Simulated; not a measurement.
Effect of the nuclear size on neutral dubnium, [Rn] 5f14 6d3 7s2. Calculated with a radial shooting solver on a logarithmic mesh with Libxc functionals: Dirac Kohn-Sham, relativistic LDA (MacDonald-Vosko exchange, VWN5 correlation), spin-unpolarised, spherical densities, finite nucleus; open shells fill j = l - 1/2 first; Fermi nuclear charge, rms radius 5.96 fm. The rms radius is varied about that value; shifts are against it.

| rms radius (fm) | total energy shift (eV) | density at nucleus (e/bohr^3) | 1s1/2 shift (meV) | 2s1/2 shift (meV) | 6s1/2 shift (meV) | 6p1/2 shift (meV) | 7s1/2 shift (meV) | 6d3/2 shift (meV) | 7p1/2 (empty) shift (meV) |
|---|---|---|---|---|---|---|---|---|---|
| 4.8812 | -437 | 2.149e+07 | -160000 | -31300 | -123 | -6.70 | -9.21 | 5.87 | 1.63 |
| 5.4056 | -227 | 1.984e+07 | -83200 | -16300 | -63.9 | -3.50 | -4.78 | 3.05 | 0.848 |
| 5.9599 | 0 | 1.839e+07 | 0.000 | 0.000 | 0.000 | 0.000 | 0.000 | 0.000 | 0.000 |
| 6.4367 | 199 | 1.731e+07 | 73000 | 14200 | 56.0 | 3.10 | 4.19 | -2.68 | -0.742 |
| 6.693 | 308 | 1.679e+07 | 113000 | 22000 | 86.4 | 4.80 | 6.46 | -4.13 | -1.15 |

Slopes of the eigenvalues against <r^2> in GHz/fm^2, as finite differences over the two radii next to the reference (eigenvalue slopes, not the field-shift constants of lines): 1s1/2 3090000, 2s1/2 604000, 6s1/2 2370, 6p1/2 131, 7s1/2 178, 6d3/2 -113, 7p1/2 (empty) -31.5.

Timing: 5 timed runs behind this needed 0.17 s of wall time each, on one thread (processor not recorded).
